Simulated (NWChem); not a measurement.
System: B2H6; SMILES of its parts B.B

```xyz
8

B      0.0000     0.8845     0.0000
B      0.0000    -0.8845     0.0000
H      0.0000     0.0000     0.9758
H      1.0409     1.4628     0.0000
H     -1.0409     1.4628     0.0000
H      0.0000     0.0000    -0.9758
H      1.0409    -1.4628     0.0000
H     -1.0409    -1.4628     0.0000
```
Atoms are numbered in this order, from 1.

Program: NWChem. The geometry was optimised at B3LYP/6-31G* (spherical d). Total energies compare along this basis series because the functional is fixed.

```
level                 basis functions  energy (Ha)  highest occupied level (eV)  orbital gap (eV)
--------------------  ---------------  -----------  ---------------------------  ----------------
CAM-B3LYP/STO-3G                   16     -52.5775                        -9.79             12.81
CAM-B3LYP/def2-SVP                 58     -53.1845                       -10.66             10.94
CAM-B3LYP/def2-SVPD                88     -53.1897                       -10.75             10.87
CAM-B3LYP/def2-TZVP                98     -53.2498                       -10.75             10.89
CAM-B3LYP/def2-TZVPP              146     -53.2514                       -10.75             10.89
```
